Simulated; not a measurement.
C2H5AlO, SMILES `C=C[O][AlH2]`. Total charge 0; spin multiplicity 1. All single points use the PBE0-D4/def2-TZVP geometry. It is one conformer, not always the lowest.

```xyz
9

C    -0.677    1.779    0.370
C    -0.052    0.612    0.445
O    -0.131   -0.333   -0.508
Al    0.536   -1.884   -0.705
H    -0.572    2.497    1.171
H    -1.295    2.033   -0.483
H     0.569    0.363    1.307
H     0.139   -2.631   -2.032
H     1.482   -2.437    0.435
```

What is the dipole moment at PBE/def2-TZVPP? (An estimate is asked.)

The program gave: 0.92 D, with components (0.53, -0.67, 0.34) D in this frame, pointing from negative to positive charge.

And with r2SCAN, B3LYP, ωB97M-V? (Best estimate.)

The calculation gave: r2SCAN 0.97 D, B3LYP 1.01 D, ωB97M-V 1.04 D.

Give the Mulliken charges with PBE, r2SCAN, B3LYP in def2-TZVPP. (Estimate.)

The calculation gave: 
```csv
atom,PBE,r2SCAN,B3LYP
C1,-0.23,-0.25,-0.26
C2,0.03,0.10,0.06
O3,-0.25,-0.35,-0.32
Al4,0.41,0.55,0.50
H5,0.09,0.08,0.10
H6,0.08,0.08,0.10
H7,0.09,0.08,0.10
H8,-0.11,-0.14,-0.13
H9,-0.12,-0.16,-0.14
```

B3LYP here is the variant with VWN-RPA as its local correlation; programs differ in this.

Wall-clock times of runs on this molecule (9 atoms): PBE0-D4/def2-TZVPP single point, 3.2 s; B97M-V/def2-TZVPP single point, 10 s; wB97M-V/def2-TZVPP single point, 13 s; PBE0-D4/def2-TZVP relaxation, 37 s; PBE0-D4/def2-TZVP vibrational analysis, 2.1 min. They ran on 2 threads of Arm Neoverse V1. The hosts were shared with other jobs. The program was a development build.
